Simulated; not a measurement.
Consider the redistribution: `C[CH2][AlH][CH2]C` + `[SiH3]I` → `C[CH2][AlH][I]` + `CC[SiH3]`.

Calculated with an electronic-structure code (gas phase, PBE0-D4/def2-TZVP geometries, no zero-point term in ΔE). CCSD(T)/CBS adds triple-zeta CCSD(T) − MP2 to the extrapolated MP2 energy (def2 sets, frozen cores). DFT in def2-TZVPP. def2 core potentials past Kr. For I outer-core shells are correlated without core-valence functions, which leaves a few kJ/mol of doubt a bond. Each species was taken in one conformer, which may not be the lowest.

Q: Is it downhill or uphill in electronic energy at CCSD(T)/CBS, and by how much? (Estimate.)

A: the program gave: Downhill: ΔE = -22.0 kcal/mol.

Q: What do these levels give: PBE-D4, r2SCAN-D4, ωB97M-V, r2SCAN, CCSD/def2-TZVPP, HF/def2-QZVPP? (Best estimate.)

A: Computed: PBE-D4 -20.8, r2SCAN-D4 -22.0, ωB97M-V -21.7, r2SCAN -22.1, CCSD/def2-TZVPP -22.5, HF/def2-QZVPP -23.4 kcal/mol.

Largest T1 diagnostic among the species: 0.010.

From PBE to PBE0 (25 % exact exchange), in def2-TZVPP and without D4, ΔE moves by −0.9 kcal/mol. In def2-TZVPP, CCSD(T) changes the Hartree–Fock value by +1.2 kcal/mol (the triples alone add +0.1 kcal/mol) and MP2 changes it by +0.8 kcal/mol.

Wall times of runs on species here (5 to 16 atoms): PBE0-D4/def2-TZVPP single point (4 runs), 1.5 to 4.6 s each; CCSD(T)/def2-TZVPP single point (4 runs), 13 s to 17 min each. They ran on 2 to 4 threads of Arm Neoverse V1 (where recorded). Some hosts were shared, so the times are rough. The program was a development build.
